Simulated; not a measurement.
Computed with an electronic-structure code on PBE0-D4/def2-TZVP structures; ΔE is electronic, products minus reactants. CCSD(T)/CBS is the MP2 limit (def2-TZVPP, def2-QZVPP) plus CCSD(T) − MP2 in def2-TZVPP, frozen cores. For Br, Ti outer-core shells are correlated without core-valence functions, which leaves a few kJ/mol of doubt a bond. Scalar relativity is left out up to krypton. Each species was taken in one conformer, which may not be the lowest.

Consider the redistribution: `C#[C][Ti]([OH])([F])[F]` + `[ZnH][Br]` → `[OH][Ti]([F])([F])[Br]` + `C#[C][ZnH]`.

| species | HF/def2-SVP energy (Eh) |
| --- | --- |
| `C#[C][Ti]([OH])([F])[F]` | -1198.76724 |
| `[ZnH][Br]` | -4350.29314 |
| `[OH][Ti]([F])([F])[Br]` | -3694.73309 |
| `C#[C][ZnH]` | -1854.32211 |

Problem. Work out ΔE.

Solution. ΔE = (-3694.73309) + (-1854.32211) − (-1198.76724) − (-4350.29314) = 0.00518 Eh = +13.6 kJ/mol. CCSD(T)/CBS gives -9.2 kJ/mol.

Largest T1 diagnostic among the species: 0.023, so the coupled-cluster value is less sure than usual.

From r2SCAN to r2SCAN0 (25 % exact exchange), in def2-TZVPP and without D4, ΔE moves by +6.1 kJ/mol. Leaving LDA and LC-ωPBE aside and taking each functional with its dispersion term where it has one, the values, not all of them listed here, spread over 12.8 kJ/mol, from r2SCAN-D4 to BHLYP-D4. LDA lies −6.4 kJ/mol from PBE without D4.

Wall-clock times of runs on species here (3 to 8 atoms): PBE0-D4/def2-TZVPP single point (4 runs), 1.4 to 3.5 s each on 2 to 4 threads; CCSD(T)/def2-TZVPP single point (2 runs), 2.2 to 5.1 min each on 4 threads. They ran on Arm Neoverse V2 or Intel Xeon Platinum 8488C (where recorded). Some hosts were shared with other jobs. The program was a development build.
